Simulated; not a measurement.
Pt(dmpm)(CO)2 (C₇H₁₄O₂P₂Pt). Charge 0, multiplicity 1. Geometry PBE-D4/def2-SVP, basis def2-TZVP.

| run | HOMO (eV) | LUMO (eV) |
| --- | --- | --- |
| A | -5.45 | -0.27 |
| B | -4.42 | -1.07 |
| C | -4.70 | -1.00 |
| D | -5.30 | -0.51 |
| E | -4.56 | -1.18 |

In the def2 sets Pt takes a core potential; there is no spin–orbit coupling. B3LYP takes the VWN-RPA correlation.

**Question.** The runs used B3LYP, BLYP, PBE, PBE0, r2SCAN. Estimate which is which.

**Answer.** A PBE0 (25 % exact exchange); B BLYP (0 % exact exchange); C r2SCAN (0 % exact exchange); D B3LYP (20 % exact exchange); E PBE (0 % exact exchange). Exact exchange lowers occupied and raises empty levels; among semilocal functionals meta-GGAs tend to open the gap a little, and such runs are hard to tell apart. The gap grows from 3.35 eV (BLYP) to 5.18 eV (PBE0).

Timing: 5 timed runs behind this (inputs of 26 atoms) needed 16 to 40 s of wall time each (median 29 s), on 6 threads of Intel Xeon at 2.5 GHz. Of these: PBE-D4/def2-TZVP single point, 23 s. The hosts were shared with other jobs. The program was a development build.
